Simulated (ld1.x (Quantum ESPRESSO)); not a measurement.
## Configuration tests for ytterbium (Yb) (PAW)

ld1.x (Quantum ESPRESSO) 7.5 input, shortened:

```
&input
   title='Yb', zed=70., rel=2, dft='REVPBE', iswitch=3,
   config='[Xe] 4f14 5d0 6s2 6p0', rel_dist='average'
 /
 &inputp
   pseudotype=3, lpaw=.true., tm=.true., lloc=-1, rcloc=2.40,
   nlcc=.true., rcore=2.00,
   which_augfun='PSQ', rmatch_augfun_nc=.true.
 /
6
5S  1  0   2.00   0.00  1.80  1.95  0.0
6S  2  0   2.00   0.00  1.80  1.95  0.0
5P  2  1   6.00   0.00  1.95  2.00  0.0
6P  3  1   0.00   0.00  1.95  2.00  0.0
5D  3  2   0.00   0.00  3.20  3.55  0.0
5D  3  2   0.00   0.90  3.20  3.55  0.0
 &test
   configts(1)='5s2 5p6 5d0 6s2 6p0'
 /
```

Open shells are filled in proportion to 2j + 1 (rel_dist='average').

Energies are relative to the spin-unpolarised reference configuration 5s2 5p6 5d0 6s2 6p0; without spin polarisation the order of configurations can differ from experiment.

```
valence configuration  charge  ΔE all-electron (eV)  error AE − PS (meV)
  5s2 5p6 5d0 6s1 6p0      +1                 6.447                  -23
  5s2 5p6 5d0 6s0 6p0      +2                18.562                 -123
5s2 5p6 5d0 6s1.5 6p0    +0.5                 2.564                 -4.8
  5s2 5p6 5d1 6s0 6p0      +1                 9.351                  +78
  5s2 5p6 5d1 6s1 6p0       0                 3.235                  +46
  5s2 5p6 5d0 6s0 6p2       0                 5.874                  -26
  5s2 5p5 5d0 6s2 6p0      +1                33.308                 -427
```

The ghost test of this file was not conclusive.

The calculation behind this took 4.8 s of wall time on one thread (processor not recorded).
